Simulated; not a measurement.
`[SiH3]Cl` + `B[SiH](C)C` → `B[SiH](C)[SiH3]` + `CCl`  (formal exchange of groups at the Si–Cl bond)

Calculated with an electronic-structure code (gas phase, PBE0-D4/def2-TZVP geometries, no zero-point term in ΔE). CCSD(T)/CBS is the MP2 limit (def2-TZVPP, def2-QZVPP) plus CCSD(T) − MP2 in def2-TZVPP, frozen cores. This one scheme is used for every species. DFT in def2-TZVPP.

| level | ΔE (kJ/mol) |
| --- | --- |
| PBE | 125.9 |
| HF/CBS(def2) | 165.3 |

Task: What does CCSD(T)/CBS give? (Estimate.)

Result: the program gave: +148.7 kJ/mol. The listed levels differ from it by -22.8, 16.6 kJ/mol.

Largest T1 diagnostic among the species: 0.013.

From PBE to PBE0 (25 % exact exchange), in def2-TZVPP and without D4, ΔE moves by +9.9 kJ/mol. In def2-TZVPP, CCSD(T) changes the Hartree–Fock value by −18.0 kJ/mol (the triples alone add −3.7 kJ/mol) and MP2 changes it by −6.8 kJ/mol.

CCSD(T)/CBS has its own doubt, a few kJ/mol and more with outer-core shells, so smaller differences from it don't rank the levels.

Wall times of runs on species here: CCSD(T)/def2-QZVPP single point (2 runs), 24 to 28 s each. They ran on 2 threads (processor not recorded). Development build of the program.
